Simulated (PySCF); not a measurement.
Compound: Rh(PH2)(CO)4, C4H2O4PRh (singlet state).
Geometry (PBE0-D3(BJ)/def2-SVP, Å), atoms numbered from 1 in this order:
```
atom  x, y, z in Å
Rh1    0.084   -0.139   -0.369
P2     0.128   -0.118    2.106
H3     0.558    1.232    2.294
H4    -1.241    0.228    2.335
C5     0.040   -0.113   -2.297
O6     0.005   -0.078   -3.432
C7     2.029   -0.213   -0.218
O8     3.162   -0.252   -0.114
C9    -0.883    1.517   -0.135
O10   -1.462    2.486    0.026
C11   -0.869   -1.829   -0.151
O12   -1.437   -2.803    0.004
```

Method used: TDDFT B3LYP/def2-SVPD, vertical, gas phase, core orbitals frozen in the response, def2 core potentials past Kr in PySCF 2.14.0, density-fitted response routines. Spin–orbit coupling is left out.

Frontier orbitals with the atoms that hold most of them (Löwdin shares over 4%, at most four atoms; ? is withheld):

```
orbital  ε (eV)                             atoms
 HOMO-3   -8.94     Rh1 33%, P2 33%, H4 8%, H3 8%
 HOMO-2   -7.67    Rh1 49%, P2 12%, C11 7%, C7 6%
 HOMO-1   -7.37                                 ?
   HOMO       ?     P2 49%, Rh1 22%, H3 6%, H4 6%
   LUMO   -1.75                                 ?
 LUMO+1   -1.46  C5 17%, C11 16%, C7 12%, O12 10%
 LUMO+2   -1.43   C7 17%, C5 15%, C11 14%, C9 13%
```

Task: Which atoms hold the LUMO, and with what shares?

Result: Rh1 (bonded to 4 C and P) 37%; P2 (bonded to Rh and 2 H) 32%; C5 (bonded to O and Rh) 5%; H4 (bonded to P) 4%.

Task: Which atoms hold the HOMO-1, and with what shares?

Result: Rh1 (bonded to 4 C and P) 54%; C9 (bonded to O and Rh) 9%; C7 (bonded to O and Rh) 8%; C11 (bonded to O and Rh) 7%. By element: rhodium 54%, carbon 24% or more.

Task: What is the HOMO energy, and the HOMO–LUMO gap?

Result: ε(HOMO) = -6.89 eV; the gap is 5.14 eV (0.1887 hartree).

Task: How does S1 compare with the orbital gap of 5.14 eV?

Result: S1 is at 4.13 eV (f = 0.032), 1.00 eV below the gap, made of HOMO→LUMO (74%), HOMO-2→LUMO (14%). 

Task: One configuration dominates each of S1 and S2. Which, and how do the shares of the two leading atoms of either orbital change from the occupied to the empty one?

Result: 
- S1 (4.13 eV, f 0.032), HOMO→LUMO (74%): P2 49% → 32%, Rh1 22% → 37%; the Löwdin share of rhodium is 22% in HOMO and 37% in LUMO
- S2 (4.28 eV, f 0.0023), HOMO-1→LUMO (81%): Rh1 54% → 37%, C9 9% → at most 5%, P2 at most 7% → 32%; the Löwdin share of rhodium is 54% in HOMO-1 and 37% in LUMO

The TDDFT B3LYP/def2-SVPD run behind this (12 atoms in its input) needed 22 min on one thread of Intel Xeon at 2.5 GHz, with a peak memory of 1.3 GiB. The host was shared with other jobs, which can slow a run.
